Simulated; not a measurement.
Reactions of BFH₅NSi, SMILES `B[SiH](N)F`.

Program: an electronic-structure code. Geometries: PBE0-D4/def2-TZVP. ΔE: electronic, gas phase. CCSD(T)/CBS adds triple-zeta CCSD(T) − MP2 to the extrapolated MP2 energy (def2 sets, frozen cores). This one scheme is used for every species. Each species was taken in one conformer, which may not be the lowest. Close contacts that the SMILES don't draw, and that count in the energies: O···B 1.68 Å in `BCO`; Cl···B 2.18 Å in `B[SiH](N)Cl`.

(1) Order these by ΔE at CCSD(T)/CBS, lowest first. (Estimate.)
A. `B[SiH](N)F` → `BN` + `F[SiH]`
B. `B[SiH](N)F` → `FBN[SiH3]`
C. `B[SiH](N)F` + `F[SiH3]` → `B[SiH](N)[SiH2]F` + H–F
D. `B[SiH](N)F` + HCl → `B[SiH](N)Cl` + H–F
E. `B[SiH](N)F` + CH₃SH → `CS[SiH](N)F` + BH₃
F. `B[SiH](N)F` + CH₃OH → `B[SiH](F)OC` + NH₃
G. `B[SiH](N)F` + `N[SiH2]OCO` → `N[SiH2]O[SiH](N)F` + `BCO`
H. `B[SiH](N)F` + `N[SiH2]N` → `N[SiH2]N[SiH](N)F` + BH₃

Largest T1 diagnostic: 0.015, for `F[SiH]`.

## Answers

(1) G (-51.6 kcal/mol), B (-35.3 kcal/mol), H (-25.9 kcal/mol), E (-21.6 kcal/mol), F (-10.0 kcal/mol), D (+10.3 kcal/mol), A (+24.3 kcal/mol), C (+37.7 kcal/mol).

Wall times of runs on species here: PBE0-D4/def2-TZVP relaxation (20 runs), 0.65 s to 1.9 min each. They ran on 2 to 4 threads of various AMD EPYC, Arm Neoverse and Intel Xeon processors (where recorded), plus one NVIDIA H100 GPU for 2 of the runs. Some shared hosts and GPUs; development build.
